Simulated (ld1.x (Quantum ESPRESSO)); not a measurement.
## Plane-wave convergence, TM potential for californium

```
Element                 : Cf (Z = 98)
Generator               : ld1.x (Quantum ESPRESSO) 7.5
Type                    : norm-conserving Troullier–Martins (Kleinman–Bylander form)
Functional              : PBE
Relativity              : scalar-relativistic
Frozen core             : [Rn]
Valence charge          : 12
Reference configuration : 5f10 6d0 7s2 7p0
Partial waves           : 7s (bound): rc 3.40 bohr; 7p (bound, empty): rc 3.95 bohr; 6d (bound, empty): rc 3.04 bohr; 5f (bound): rc 1.30 bohr
Local potential         : all-electron potential smoothed inside 1.55 bohr (lloc = -1)
Core correction         : none
```

The pseudo-atom Hamiltonian at the reference potential is diagonalised in spherical Bessel functions j_l(qr) that vanish at 20 bohr, with q² up to the cutoff. All-electron valence levels (Ry): 7s -0.2919, 7p -0.0640, 6d -0.0558, 5f -0.2987.

**Question.** How do the lowest levels (Ry) of each channel move with the cutoff, and are there ghosts?

**Answer.**

```tsv
cutoff (Ry)	s #1	s #2	s #3	p #1	p #2	p #3	d #1	d #2	f #1	f #2	Σ f·Δε (mRy)
8	-8.6347	-0.2909	0.0017	-2.4084	-0.0639	0.0563	-0.0471	0.0621	0.0980	0.2105	3969.1
12	-11.0710	-0.2919	0.0017	-4.0987	-0.0639	0.0563	-0.0551	0.0605	0.0980	0.2104	3967.1
21	-12.9547	-0.2919	0.0014	-6.0334	-0.0639	0.0562	-0.0558	0.0604	0.0979	0.2102	3966.9
30	-13.4343	-0.2919	0.0004	-6.7434	-0.0639	0.0562	-0.0558	0.0604	0.0979	0.2100	3966.7
45	-13.6359	-0.2919	-0.2632	-7.0011	-0.0639	0.0562	-0.0558	0.0604	0.0979	0.2094	3966.3
55	-13.6550	-0.3423	-0.2919	-7.0264	-0.0639	0.0562	-0.0558	0.0604	0.0978	0.2083	3965.7
70	-13.6592	-0.3646	-0.2919	-7.0355	-0.0639	0.0562	-0.0558	0.0604	0.0968	0.1423	3955.1
100	-13.6598	-0.3683	-0.2919	-7.0368	-0.0639	0.0562	-0.0558	0.0604	-0.2309	0.0982	677.9
120	-13.6598	-0.3683	-0.2919	-7.0369	-0.0639	0.0562	-0.0558	0.0604	-0.2848	0.0981	139.2
180	-13.6598	-0.3684	-0.2919	-7.0369	-0.0639	0.0562	-0.0558	0.0604	-0.2986	0.0981	1.0
230	-13.6598	-0.3684	-0.2919	-7.0369	-0.0639	0.0562	-0.0558	0.0604	-0.2987	0.0981	0.6
400	-13.6598	-0.3684	-0.2919	-7.0369	-0.0639	0.0562	-0.0558	0.0604	-0.2987	0.0981	0.0
```

Result: ghost states, extra bound levels that the all-electron valence spectrum of the same l lacks: s at -185.9 eV, p at -95.7 eV, s at -5.0 eV (a true bound ghost makes a file unfit for plane-wave use); 10 mRy is reached at 160 Ry and 1 mRy at 180 Ry.

3 of 7 tests not solved or not reliable.

The run behind this needed 3.4 s (wall time) on one thread (processor not recorded).
